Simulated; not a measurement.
**Nudged elastic band run: BBrClHO**

Input file:

```yaml
crystal:
  periodic: [false, false, false]
  atoms:
    - { symbol: O, position_ang: [0.909073, 0.468376, 0.433328] }
    - { symbol: B, position_ang: [-0.184821, -0.231742, 0.115347] }
    - { symbol: Cl, position_ang: [-0.844777, -1.351731, 1.284211] }
    - { symbol: Br, position_ang: [-1.031835, -0.018665, -1.604719] }
    - { symbol: H, position_ang: [1.202259, 1.060061, -0.269567] }
basis:
  gaussian: { orbitals: def2-SVP }
hamiltonian:
  xc: pbe0
neb:
  order_check: false
  images: 2
  f_tol: 0.05
  max_iterations: 60
  climbing: true
  final_atoms:
    - { symbol: O, position_ang: [0.8305158, 0.70553828, -0.15004554] }
    - { symbol: B, position_ang: [-0.21641765, -0.12657412, -0.13864359] }
    - { symbol: Cl, position_ang: [-0.57680686, -1.13152337, 1.26713706] }
    - { symbol: Br, position_ang: [-1.32854816, -0.20991193, -1.68835498] }
    - { symbol: H, position_ang: [1.34115587, 0.68877013, 0.66850704] }
  initial_path:
    images:
      - { positions_ang: [[0.909073, 0.468376, 0.433328], [-0.184821, -0.231742, 0.115347], [-0.844777, -1.351731, 1.284211], [-1.031835, -0.018665, -1.604719], [1.202259, 1.060061, -0.269567]] }
      - { positions_ang: [[0.93562228, 0.67955204, 0.02165991], [-0.22497553, -0.15088501, -0.07272701], [-0.66991469, -1.22299152, 1.30131201], [-1.26353846, -0.15383356, -1.71111526], [1.27270539, 0.77445705, 0.41947034]] }
      - { positions_ang: [[0.90943655, 0.75860613, -0.17279793], [-0.23550775, -0.11582905, -0.15739053], [-0.58059131, -1.14958897, 1.2956207], [-1.36244284, -0.21758254, -1.73899392], [1.31900435, 0.65069342, 0.73216169]] }
      - { positions_ang: [[0.8305158, 0.70553828, -0.15004554], [-0.21641765, -0.12657412, -0.13864359], [-0.57680686, -1.13152337, 1.26713706], [-1.32854816, -0.20991193, -1.68835498], [1.34115587, 0.68877013, 0.66850704]] }
```

Run as:

```bash
$ dft run input.yaml --threads 1 --pin off --max-ram 2048MiB --backend cpu --events-out ev --progress --plain --runs-dir out
```

Output, in part (warnings, iteration lines, the closing report on the highest movable image, with atoms numbered from 0):

```
NEB end point (image 0): max|allowed force component| = 8.316e-3 eV/Å (the criterion of neb.relax_end_points is 1.000e-2)
NEB end point (image 3): max|allowed force component| = 1.440e-2 eV/Å (the criterion of neb.relax_end_points is 1.000e-2)
NEB iter   1: max|band force component| = 9.192e1 eV/Å  barrier→ = 17.4474 eV  barrier← = 17.4389 eV  Δτ_max = 0.2000 Å  (102 SCF iters)
NEB iter   2: max|band force component| = 1.481e1 eV/Å  barrier→ = 1.7002 eV  barrier← = 1.6917 eV  Δτ_max = 0.1975 Å  (63 SCF iters)
NEB iter   3: max|band force component| = 1.115e1 eV/Å  barrier→ = 1.6656 eV  barrier← = 1.6572 eV  Δτ_max = 0.1966 Å  (57 SCF iters)
NEB iter   4: max|band force component| = 4.128e0 eV/Å  barrier→ = 0.8906 eV  barrier← = 0.8822 eV  Δτ_max = 0.1922 Å  (70 SCF iters)
NEB iter   5: max|band force component| = 3.514e0 eV/Å  barrier→ = 0.6016 eV  barrier← = 0.5932 eV  Δτ_max = 0.1944 Å  (69 SCF iters)
NEB iter   6: max|band force component| = 3.731e0 eV/Å  barrier→ = 0.8870 eV  barrier← = 0.8786 eV  Δτ_max = 0.1005 Å  (64 SCF iters)
NEB iter   7: max|band force component| = 3.352e0 eV/Å  barrier→ = 0.4687 eV  barrier← = 0.4602 eV  Δτ_max = 0.0941 Å  (59 SCF iters)
NEB iter   8: max|band force component| = 2.074e0 eV/Å  barrier→ = 0.4324 eV  barrier← = 0.4239 eV  Δτ_max = 0.0501 Å  (59 SCF iters)
NEB iter   9: max|band force component| = 1.854e0 eV/Å  barrier→ = 0.3488 eV  barrier← = 0.3403 eV  Δτ_max = 0.0150 Å  (60 SCF iters)
NEB iter  10: max|band force component| = 1.051e0 eV/Å  barrier→ = 0.3225 eV  barrier← = 0.3140 eV  Δτ_max = 0.0169 Å  (61 SCF iters)
NEB iter  11: max|band force component| = 4.892e-1 eV/Å  barrier→ = 0.3179 eV  barrier← = 0.3094 eV  CI = image 2  Δτ_max = 0.0983 Å  (56 SCF iters)
NEB iter  12: max|band force component| = 4.838e-1 eV/Å  barrier→ = 0.4070 eV  barrier← = 0.3985 eV  CI = image 2  Δτ_max = 0.0993 Å  (59 SCF iters)
NEB iter  13: max|band force component| = 6.316e-1 eV/Å  barrier→ = 0.4525 eV  barrier← = 0.4440 eV  CI = image 2  Δτ_max = 0.0503 Å  (58 SCF iters)
NEB iter  14: max|band force component| = 2.727e-1 eV/Å  barrier→ = 0.4300 eV  barrier← = 0.4215 eV  CI = image 2  Δτ_max = 0.0249 Å  (59 SCF iters)
NEB iter  15: max|band force component| = 7.167e-2 eV/Å  barrier→ = 0.4287 eV  barrier← = 0.4202 eV  CI = image 2  Δτ_max = 0.0036 Å  (62 SCF iters)
NEB iter  16: max|band force component| = 4.499e-2 eV/Å  barrier→ = 0.4283 eV  barrier← = 0.4198 eV  CI = image 2  Δτ_max = 0.0000 Å  (101 SCF iters)
Total energy: -85282.12598039 eV, -3134.0603234780 hartree
Atom 0 at     0.620865     0.838191     0.278189 Å, force     0.001028     0.046591     0.013570 eV/Å
Atom 1 at    -0.268544    -0.126825     0.007161 Å, force     0.008014    -0.005352    -0.001379 eV/Å
Atom 2 at    -0.767015    -1.282688     1.237429 Å, force     0.012953     0.006342    -0.011642 eV/Å
Atom 3 at    -1.101690    -0.231643    -1.723236 Å, force    -0.000615    -0.006300     0.001062 eV/Å
Atom 4 at     1.566283     0.729264     0.159057 Å, force    -0.021380    -0.041281    -0.001611 eV/Å
Dipole moment:     0.455886     0.044789     0.009472 e Å
```

The run converged. Another band between the same ends (5 images) ends at a top of the same energy, where a vibrational analysis finds 1 clearly imaginary mode. So few images can step over the top or miss a turn of the path.

Final band (atoms are numbered from 1 in the order of the input):

```tsv
image	path coordinate (Å)	energy (eV)	dihedral H5–O1–B2–Br4 (°)
0	0.00	0.00	0
1	0.44	0.21	-42
2	0.88	0.43	-92
3	1.71	0.01	-180
```

Run time: 70 s on 1 CPU thread of a shared host.
